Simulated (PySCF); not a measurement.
These compounds are isomers of formula C7H13FSi2.

A. `C=C(C)[C@@H]1[SiH2]C=C[SiH2][C@H]1F`
B. `F[SiH2]C#C[C@H]([SiH3])C1CCC1`
C. `CC1=C(F)[SiH2][Si@@H]1C1CCC1`

Spectrum 1. ¹H NMR (400 MHz, computed): δ 4.63 (m, 1H), 4.59 (m, 1H), 4.55 (m, 1H), 2.43 (m, 1H), 2.39 (m, 1H), 2.26 (m, 1H), 2.21 (m, 1H), 2.18 (m, 1H), 2.15 (m, 1H), 2.00 (s, 3H), 1.94 (m, 1H). ¹³C{¹H} NMR (computed): δ 176.5 (C), 153.2 (C), 27.1 (CH2), 23.9 (CH2), 23.0 (CH2), 21.2 (CH), 16.6 (CH3).

Spectrum 2. ¹H NMR (400 MHz, computed): δ 5.16 (m, 1H), 5.14 (m, 1H), 3.88 (d, 3H), 2.60 (m, 1H), 2.47 (m, 1H), 2.25 (m, 1H), 2.01 (m, 1H), 1.94 (m, 1H), 1.93 (m, 1H), 1.89 (m, 1H), 1.62 (m, 1H). ¹³C{¹H} NMR (computed): δ 120.0 (C), 83.8 (C), 36.9 (CH), 30.7 (CH2), 28.7 (CH2), 26.6 (CH), 15.9 (CH2).

Spectrum 3. ¹H NMR (400 MHz, computed): δ 7.29 (m, 1H), 7.21 (m, 1H), 5.26 (m, 1H), 5.22 (m, 1H), 5.17 (m, 1H), 4.60 (m, 1H), 4.52 (m, 1H), 4.45 (m, 1H), 4.26 (m, 1H), 3.03 (m, 1H), 2.03 (s, 3H). ¹³C{¹H} NMR (computed): δ 156.5 (CH), 153.1 (CH), 151.5 (C), 119.0 (CH2), 86.4 (CH), 43.5 (CH), 21.5 (CH3).

No solvent, one conformer, rapidly exchanging positions averaged, non-relativistic. σ from GIAO-PBE0/pcSseg-1; structure optimised with GFN2-xTB; PySCF.

References, each an isolated molecule treated in the same way: TMS for ¹H and ¹³C. Splittings of carbon signals by F and P are missing where no couplings were computed. Where no couplings were computed, multiplicities follow the n + 1 count of equivalent neighbours, and m marks all less simple cases (inequivalent or close neighbours, rings, F or P nearby). Shifts are as computed. Against solution values, carbons near 30 ppm lie about +3 ppm off and those near 130 ppm about +5 ppm. Of 1309 compounds with measured shifts, 239 miss one by over three times the rms of a fit or turn the order of signals round; such compounds aren't used in these exercises.

Which spectrum belongs to which compound?

Results:

1–C, 2–B, 3–A.

- Spectrum 1 (C): 7 ¹³C signals; δC 153.2 is a fully substituted alkene carbon; δC 27.1 is an sp3 CH2 in a ring.
- Spectrum 2 (B): 7 ¹³C signals; δC 83.8 is an alkyne carbon; δC 36.9 is an sp3 CH in a ring.
- Spectrum 3 (A): 7 ¹³C signals; δC 156.5 is an alkene CH; δC 153.1 is an alkene CH.

Timing: 3 timed runs behind this (PBE0/pcSseg-1 NMR shielding; inputs of 23 atoms) took 66 s to 2.3 min of wall time each, on one thread of Arm Neoverse N1 or Arm Neoverse V2. The hosts were shared, so the times are rough.
